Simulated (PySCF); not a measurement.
# Core binding energy against partial charge

Species: Cu(py)Ph, C₁₁H₁₀CuN (singlet state).
Structure used (PBE0-D3(BJ)/def2-SVP), in Å, numbered top down from 1:
```xyz
23
C11H10CuN angstrom
Cu    -0.0279    0.0014    0.0148
N     -0.0131   -0.0189    1.9591
C     -0.0961   -1.1754    2.6313
C     -0.0758   -1.2347    4.0196
C      0.0363   -0.0481    4.7400
C      0.1225    1.1535    4.0412
C      0.0935    1.1234    2.6522
H     -0.1814   -2.0821    2.0272
H     -0.1459   -2.2008    4.5222
H      0.0560   -0.0595    5.8323
H      0.2113    2.1088    4.5613
H      0.1575    2.0426    2.0646
C     -0.0288    0.0195   -1.8798
C     -1.2139   -0.1092   -2.6308
C     -1.2186   -0.0981   -4.0271
C     -0.0231    0.0450   -4.7300
C      1.1697    0.1756   -4.0200
C      1.1595    0.1616   -2.6238
H     -2.1752   -0.2227   -2.1176
H     -2.1625   -0.2013   -4.5714
H     -0.0210    0.0547   -5.8235
H      2.1157    0.2886   -4.5587
H      2.1188    0.2659   -2.1050
```

Binding energies: delta-SCF UKS SCAN, pcX-2 on the ionised atom (unc-x2c-TZVPall on a metal), pcseg-1 elsewhere, spin-free X2C (PySCF). Charges: PBE0/pcSseg-1 (pcSseg-2 on Cu) ground-state density, for the ionised atom.

| atom | environment | C 1s (eV) | Mulliken (e) | IAO (e) | Hirshfeld (e) | ESP (e) |
| --- | --- | --- | --- | --- | --- | --- |
| C13 | carbon bonded to 2 C and Cu | 288.11 | -0.306 | -0.407 | -0.185 | -0.377 |
| C14 | carbon bonded to 2 C and H | 288.73 | -0.092 | -0.159 | -0.083 | -0.052 |
| C16 | carbon bonded to 2 C and H | 288.94 | -0.104 | -0.168 | -0.068 | -0.121 |
| C15 | carbon bonded to 2 C and H | 288.98 | -0.090 | -0.165 | -0.067 | -0.169 |

How well does each charge scheme correlate with the binding energies over these sites?

Hirshfeld: r = 0.99, slope 7.0 eV per e; Mulliken: r = 0.96, slope 3.7 eV per e; IAO: r = 0.95, slope 3.2 eV per e; ESP: r = 0.81, slope 2.3 eV per e. Hirshfeld charges have the highest r, on only 4 points.

The point-charge model writes a binding energy as kq + V + constant, with V the potential of the other atoms' charges at the site. What does it give with the Hirshfeld charges?

V = Σ 14.40 eV Å × q/r over all other atoms: -0.27 eV at C13, -1.59 eV at C14, -1.23 eV at C16, -1.37 eV at C15. Fitting binding energy − V to q gives k = 16.6 eV per e and leaves an rms residual of 0.14 eV, against 0.05 eV for the fit on q alone. The model has no term for differences in relaxation between sites.

Spin contamination (⟨S²⟩ against 0.75 for a pure doublet) is marked for C 1s of C13 (0.88), which makes this value less certain. Geometry: PBE0-D3(BJ)/def2-SVP; no solvent, vibrations or thermal averaging. Metal 2p energies of this one-determinant scheme are less reliable than its 1s energies.

Cost: of two timed runs behind this (inputs of 23 atoms), the shorter needed 2.3 min of wall time and the longer 7.7 min, on 2 threads of Intel Xeon Platinum 8259CL. Among them: PBE0/pcSseg-1 Cu:pcSseg-2 NMR shielding, 2.3 min. The hosts were shared with other jobs.
